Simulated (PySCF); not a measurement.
**Substituent effects on heavy-element NMR**

GIAO PBE0/pcSseg-1 with x2c-TZVPall-2c (s decontracted) on the heavy atoms, X2C, PBE0-D3(BJ)/def2-SVP geometries, gas phase, PySCF. M is the heaviest atom of each compound, L the lightest kind of atom bonded to it; the spin change is spin–orbit less spin-free X2C; one conformer each, equivalent atoms averaged; a dash stands where the basis or a missing run makes a value unusable.

Known, with spin–orbit coupling:
```json
{"compound": "TeCl2Me2", "M": "Te", "σ(M), ppm": "3230", "L": "C", "σ(L), ppm": "151.9", "spin change at L, ppm": "+9.2", "size of Vzz(M), au": "6.39", "ρ(M) less the first compound's, bohr⁻³": "–"}
```

Question: Fill in the table for: TeF2Me2.

Answer: 
```tsv
compound	M	σ(M), ppm	L	σ(L), ppm	spin change at L, ppm	size of Vzz(M), au	ρ(M) less the first compound's, bohr⁻³
TeF2Me2	Te	2754	C	156.7	+4.4	7.66	-1.9
```

Timing: 4 timed runs behind this (inputs of 11 atoms) took 30 s to 1.9 min of wall time each, on one thread of AMD EPYC 7R13. The hosts were shared with other jobs, which can slow a run.
